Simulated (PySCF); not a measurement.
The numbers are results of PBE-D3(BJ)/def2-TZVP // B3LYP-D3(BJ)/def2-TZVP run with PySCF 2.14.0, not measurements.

```python
import json, numpy as np
from pyscf import gto, dft
from fastk import lowrank_exchange
atoms = """
Cl     1.715500     0.972190    -0.064190
Si    -0.004770    -0.144410     0.009190
Cl    -1.647540     1.083220    -0.066660
H     -0.029920    -0.877760     1.282780
H     -0.033260    -1.033240    -1.161120
"""
def scf(charge, spin, dm0=None):
    mol = gto.M(atom=atoms, basis='def2-tzvp', ecp={}, charge=charge, spin=spin, verbose=4, max_memory=5040)
    mf = dft.KS(mol, xc='pbe').density_fit(auxbasis="def2-universal-jkfit")
    mf.disp = 'd3bj'
    mf.grids.level = 3
    mf.conv_tol = 1e-8
    mf.max_cycle = 60
    mf.kernel(dm0)
    if not mf.converged:
        mf = mf.newton().run(mf.mo_coeff, mf.mo_occ).undo_soscf()
    return mf
mf = scf(0, 0)
lowrank_exchange(mf)  # same exchange matrices as the stock routine, built faster for response steps
e, occ = np.ravel(mf.mo_energy), np.ravel(mf.mo_occ)
ev = 27.211386245988
occupied, empty = np.sort(e[occ > 0]) * ev, np.sort(e[occ == 0]) * ev
print("highest occupied levels (eV):", np.round(occupied[-6:], 3))
print("lowest empty levels (eV):", np.round(empty[:6], 3))
res = dict(converged=bool(mf.converged), energy=mf.e_tot, dispersion=float(mf.get_dispersion()) if mf.do_disp() else 0.0, nlc=bool(mf.do_nlc()), nao=mf.mol.nao, cycles=mf.cycles,
           occupied=occupied[-8:].tolist(), empty=empty[:8].tolist(), dipole=mf.dip_moment().tolist(), s2=float(mf.spin_square()[0]),
           mulliken=mf.mulliken_pop(verbose=3)[1].tolist(), meta_lowdin=mf.mulliken_meta(verbose=3)[1].tolist())
mf.grids = dft.gen_grid.Grids(mf.mol).set(level=1).build()  # coarser grid for the response steps
for singlet, n in ((True, 6), (False, 3)):
    td = mf.TDA(); td.singlet = singlet; td.nstates = n; td.conv_tol = 1e-4; td.kernel(); td.analyze(verbose=3)
    res["singlets" if singlet else "triplets"] = dict(e=(td.e * ev).tolist(), converged=np.ravel(td.converged).tolist(), f=td.oscillator_strength().tolist() if singlet else None)
json.dump(res, open("result.json", "w"))
```

Output (fastk is a local helper that only speeds up exchange builds; the second block of atomic charges is the meta-Löwdin one):

```
nuclear repulsion = 190.990034816696
number of shells = 47
number of NR pGTOs = 205
number of NR cGTOs = 123
basis = def2-tzvp
ecp = {}

******** <class 'pyscf.df.df_jk.DFRKS'> ********
method = DFRKS
initial guess = minao
damping factor = 0
level_shift factor = 0
DIIS = <class 'pyscf.scf.diis.CDIIS'>
diis_start_cycle = 1
diis_space = 8
diis_damp = 0
SCF conv_tol = 1e-08
SCF conv_tol_grad = None
SCF max_cycles = 60
direct_scf = False
XC library pyscf.dft.libxc version 7.1.2
    S. Lehtola, C. Steigemann, M. J. T. Oliveira, and M. A. L. Marques,  SoftwareX 7, 1–5 (2018)
XC functionals = pbe
    J. P. Perdew, K. Burke, and M. Ernzerhof,  Phys. Rev. Lett. 77, 3865 (1996)
    J. P. Perdew, K. Burke, and M. Ernzerhof,  Phys. Rev. Lett. 78, 1396 (1997)
    J. P. Perdew, K. Burke, and M. Ernzerhof,  Phys. Rev. Lett. 77, 3865 (1996)
    J. P. Perdew, K. Burke, and M. Ernzerhof,  Phys. Rev. Lett. 78, 1396 (1997)
radial grids:
    Treutler-Ahlrichs [JCP 102, 346 (1995); DOI:10.1063/1.469408] (M4) radial grids

becke partition: Becke, JCP 88, 2547 (1988); DOI:10.1063/1.454033
grids dens level: 3
symmetrized grids: False
small_rho_cutoff = 0
Initial guess from minao.
tot grids = 76560
Calc dispersion correction with DFTD3.
Parameters: xc=pbe, version=d3bj, atm=False
init E= -1210.81177094477
  HOMO = -0.321639903730764  LUMO = -0.0531305333608436  gap/eV = 7.30651
cycle= 1 E= -1210.67913066232  delta_E= 0.133  |g|= 0.314  |ddm|= 1.79
  HOMO = -0.256702506511962  LUMO = -0.0328193017050576  gap/eV = 6.09217
cycle= 2 E= -1210.65340488822  delta_E= 0.0257  |g|= 0.45  |ddm|= 0.661
  HOMO = -0.278212836254057  LUMO = -0.0301700029523223  gap/eV = 6.74959
cycle= 3 E= -1210.7009004369  delta_E= -0.0475  |g|= 0.0762  |ddm|= 0.404
  HOMO = -0.285359354275579  LUMO = -0.0375485574130719  gap/eV = 6.74328
cycle= 4 E= -1210.70223616655  delta_E= -0.00134  |g|= 0.0302  |ddm|= 0.074
  HOMO = -0.284130576022157  LUMO = -0.0354110755757995  gap/eV = 6.76800
cycle= 5 E= -1210.70248201852  delta_E= -0.000246  |g|= 0.00355  |ddm|= 0.022
  HOMO = -0.28437794704418  LUMO = -0.0357530706921849  gap/eV = 6.76543
cycle= 6 E= -1210.70248547466  delta_E= -3.46e-06  |g|= 0.000836  |ddm|= 0.00446
  HOMO = -0.284329891014762  LUMO = -0.0356864302176946  gap/eV = 6.76593
cycle= 7 E= -1210.70248564741  delta_E= -1.73e-07  |g|= 0.000295  |ddm|= 0.000745
  HOMO = -0.284326321595559  LUMO = -0.0356843078033664  gap/eV = 6.76589
cycle= 8 E= -1210.70248567114  delta_E= -2.37e-08  |g|= 2.95e-05  |ddm|= 0.000225
  HOMO = -0.284329987857327  LUMO = -0.0356879126244829  gap/eV = 6.76590
cycle= 9 E= -1210.70248567142  delta_E= -2.8e-10  |g|= 4.83e-06  |ddm|= 3.63e-05
  HOMO = -0.28432914985662  LUMO = -0.0356873018844173  gap/eV = 6.76589
Extra cycle  E= -1210.70248567141  delta_E= 6.82e-12  |g|= 4.03e-06  |ddm|= 9.31e-06
converged SCF energy = -1210.70248567141
highest occupied levels (eV): [-10.119 -10.036  -8.402  -8.259  -8.018  -7.737]
lowest empty levels (eV): [-0.971 -0.816  0.171  0.668  2.861  3.407]
Calc dispersion correction with DFTD3.
Parameters: xc=pbe, version=d3bj, atm=False
Dipole moment(X, Y, Z, Debye): -0.03651, -1.10499,  0.07033
 ** Mulliken atomic charges  **
charge of    0Cl =     -0.19838
charge of    1Si =      0.40586
charge of    2Cl =     -0.19838
charge of    3H =     -0.00455
charge of    4H =     -0.00455
 ** Mulliken atomic charges  **
charge of    0Cl =     -0.26221
charge of    1Si =      0.68346
charge of    2Cl =     -0.26221
charge of    3H =     -0.07952
charge of    4H =     -0.07952
tot grids = 23992

******** <class 'pyscf.tdscf.rks.TDA'> for <class 'pyscf.df.df_jk.DFRKS'> ********
nstates = 6 singlet
deg_eia_thresh = 1.000e-03
wfnsym = None
conv_tol = 0.0001
eigh lindep = 1e-12
eigh level_shift = 0
eigh max_cycle = 100

Excitation energies (eV)
[6.86952349 7.02167836 7.36322727 7.39745562 7.39836765 7.5239241 ]

** Singlet excitation energies and oscillator strengths **
Excited State   1:      6.86952 eV    180.48 nm  f=0.0082
Excited State   2:      7.02168 eV    176.57 nm  f=0.0000
Excited State   3:      7.36323 eV    168.38 nm  f=0.0161
Excited State   4:      7.39746 eV    167.60 nm  f=0.0276
Excited State   5:      7.39837 eV    167.58 nm  f=0.0000
Excited State   6:      7.52392 eV    164.79 nm  f=0.0125

******** <class 'pyscf.tdscf.rks.TDA'> for <class 'pyscf.df.df_jk.DFRKS'> ********
nstates = 3 triplet
deg_eia_thresh = 1.000e-03
wfnsym = None
conv_tol = 0.0001
eigh lindep = 1e-12
eigh level_shift = 0
eigh max_cycle = 100

Excitation energies (eV)
[6.55729378 6.70238662 6.78733486]

** Triplet excitation energies and oscillator strengths **
Excited State   1:      6.55729 eV    189.08 nm  f=0.0000
Excited State   2:      6.70239 eV    184.99 nm  f=0.0000
Excited State   3:      6.78733 eV    182.67 nm  f=0.0000
```

Cost: roughly 30 core-seconds.
